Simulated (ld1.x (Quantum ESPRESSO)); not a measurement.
**Before and after: RRKJ potential for Po**

Po (Z = 84), norm-conserving RRKJ (Kleinman–Bylander form), made with ld1.x (Quantum ESPRESSO) 7.5 (PBEsol, scalar-relativistic). Core [Xe] 4f14 5d10, reference 6s2 6p3.5 (charge +0.5). Waves: 6p (bound): rc 1.90 bohr; 6s (bound): rc 1.80 bohr. Local part: the s channel. Core correction: a·sin(br)/r model core inside 0.90 bohr.

Change: core correction a·sin(br)/r model core inside 1.94 bohr.

Cutoffs: the cutoffs (Ry, on a coarse ladder) from which the occupation-weighted sum of valence levels, in a spherical-Bessel basis at the reference potential, stays within 10 and 1 mRy of its value at 400 Ry; they do not see the model core or the augmentation charge, which bear on the density cutoff. Errors are all-electron minus pseudo energies relative to the spin-unpolarised reference configuration.

Task: How do hardness, ghosts and transferability respond?

Result: The potential gets neither clearly harder nor softer (30 Ry and 50 Ry → 30 Ry and 50 Ry); both files keep a bound ghost (d); of the 7 tests that both files solve, the error grows in 0 and shrinks in 3 by more than 15 % and 0.3 meV (median size 20.3 → 15.1 meV). A wider model core is smoother and lowers the density cutoff, which this test does not measure.

```tsv
quantity	base	changed
cutoff, loose	30 Ry	30 Ry
cutoff, tight	50 Ry	50 Ry
bound ghosts	d	d
error for 6s2 6p4, meV [ΔE -3.70 eV]	+1.0	+0.9
error for 6s2 6p3, meV [ΔE 5.55 eV]	-4.3	-4.5
error for 6s2 6p2, meV [ΔE 22.60 eV]	-38	-42
error for 6s1 6p5, meV [ΔE 7.79 eV]	-20	-15
error for 6s2 6p4.3, meV [ΔE -5.09 eV]	+1.0	+0.6
error for 6s2 6p1, meV [ΔE 48.16 eV]	-145	-163
error for 6s0 6p6, meV [ΔE 19.61 eV]	-90	-67
s: phases at 2.04 bohr within 0.05 rad from the reference energy up to (Ry; the scan ends near 5)	4.0	4.0
p: phases at 2.04 bohr within 0.05 rad from the reference energy up to (Ry; the scan ends near 5)	4.1	4.1
```

 A true bound ghost makes a file unfit for plane-wave use even where its test errors are small: the radial tests pick states by their node count and pass the ghost by.

The phases are scanned on a grid, which can step over a narrow ghost, so a range of agreement may be shorter than given.

Run times: two timed runs behind this needed 1.2 s of wall time each, on one thread (processor not recorded).
